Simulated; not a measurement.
Species: Tm27+. Configuration: [Kr] 4d6.

Calculated with a radial shooting solver on a logarithmic mesh with Libxc functionals: non-relativistic Kohn-Sham, BLYP, spin-unpolarised, spherical densities, point nucleus; relativity is left out, which matters for an element this heavy.

Energy parts (Ry):
total: -25197.1007
kinetic: 25192.8194
electron-nucleus: -56914.8462
Hartree: 6998.5342
exchange-correlation: -473.6081

Orbitals (lengths in bohr, moments of r in powers of bohr; r(max) is where P^2 peaks; r(90%) holds 90 % of the orbital's charge):
orbital  occ.  eigenvalue (Ry)      <r^2>  r(90%)      <r^4>   r(max)
1s          2        -4116.945  0.0006450  0.0390  1.049e-06  0.01457
2s          2        -723.3596    0.01017   0.143  0.0001739  0.07959
2p          6        -694.0045   0.007541   0.127  0.0001101  0.06187
3s          2        -213.6726    0.06383   0.345   0.006045   0.2195
3p          6        -200.4549    0.05926   0.337   0.005433   0.2072
3d         10        -175.9337    0.04650   0.309   0.003754   0.1643
4s          2        -88.24584     0.2714   0.696     0.1026   0.4765
4p          6        -82.67225     0.2740   0.704     0.1063   0.4750
4d          6        -72.69430     0.2733   0.714     0.1102   0.4636
4f          0        -60.35118     0.2483   0.700    0.09875   0.3984
5s          0        -47.76264     0.8689    1.22      1.009   0.8908
5p          0        -45.27104     0.9044    1.25      1.099   0.9075
5d          0        -40.90493     0.9675    1.31      1.277   0.9361

The highest occupied level is 4d at -989.06 eV. The density falls to 0.001 e/bohr^3 at r = 1.30 bohr. Summed over all electrons, <r^2> = 4.842 bohr^2, which gives a Langevin (diamagnetic) susceptibility term of -3.83 x 10^-6 cm^3/mol. For comparison, the ionisation energy in NIST's Atomic Spectra Database is 1004 eV (theoretical). In exact Kohn-Sham theory the highest level is minus the ionisation energy, but local and semilocal functionals leave it too shallow, through self-interaction and a potential that decays too fast; potentials with the right tail come closer. Virial ratio -V/T = 2.00017. The electron density at the nucleus is 2.347e+05 e/bohr^3.

Beside tabulated values, note that spin-unpolarised runs miss the spin-polarisation part of the exchange energy of open shells.

The calculation behind this needed 0.09 s of wall time on one thread (processor not recorded).
